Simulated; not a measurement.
Q: Isoelectronic series with 82 electrons, all held in the configuration [Hg] 6p2, which need not be the ground one along the series. Calculated with a radial shooting solver on a logarithmic mesh with Libxc functionals: non-relativistic Kohn-Sham, TPSS, spin-polarised, spherical densities, point nucleus; open shells are filled with parallel spins first (spin-orbit coupling, left out, can overturn this in heavy ions); meta-GGA in the generalised Kohn-Sham scheme. Total energies (hartree) and mean radii <r> (bohr) (* marks an orbital that is empty in some or all of the ions):

ion    E (hartree)  6p down*  6p up  6s down  6s up
Pb     -19527.4072     3.524  3.355    2.635  2.646
Bi+    -20098.6480     2.905  2.842    2.387  2.396
Po2+   -20678.9345     2.566  2.533    2.200  2.208
At3+   -21268.2352     2.334  2.314    2.053  2.060
Rn4+   -21866.5272     2.159  2.146    1.932  1.938
Fr5+   -22473.7931     2.018  2.009    1.829  1.834
Ra6+   -23090.0185     1.902  1.895    1.741  1.745
Ac7+   -23715.1917     1.802  1.797    1.663  1.667
Th8+   -24349.3025     1.716  1.712    1.594  1.597
Pa9+   -24992.3424     1.640  1.637    1.532  1.535
Np11+  -26305.1800     1.512  1.510    1.424  1.427
Pu12+  -26974.9651     1.457  1.455    1.378  1.380

Estimate the row of U10+.

A: E (hartree) -25644.3038; 6p down* 1.573; 6p up 1.570; 6s down 1.476; 6s up 1.479.

Cost: 13 timed runs behind this took 0.32 to 5.6 s of wall time each (median 0.33 s), on one thread of Arm Neoverse N1. The hosts were shared, so the times are rough.
